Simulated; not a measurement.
Task: Spin polarisation of the 6p1 shell in neutral thallium. Start: [Hg] 6p(up 0.5, down 0.5); electrons of 6p are moved from spin down to spin up, other shells keep equal spins. All-electron calculation, non-relativistic Kohn-Sham, PBE, spin-polarised, spherical densities, point nucleus. Program: a radial shooting solver on a logarithmic mesh with Libxc functionals. Estimate the energy gained and the exchange splitting at a moment of 1 Bohr magnetons.

Result: At moment 1 the spin-polarisation energy is -0.149 eV and the 6p exchange splitting 0.609 eV, that is 0.609 eV per Bohr magneton; E = -I m^2/4 would give I = 0.596 eV.

Timing: of two timed runs behind this, the shorter took 0.2 s of wall time and the longer 0.22 s, on one thread (processor not recorded).
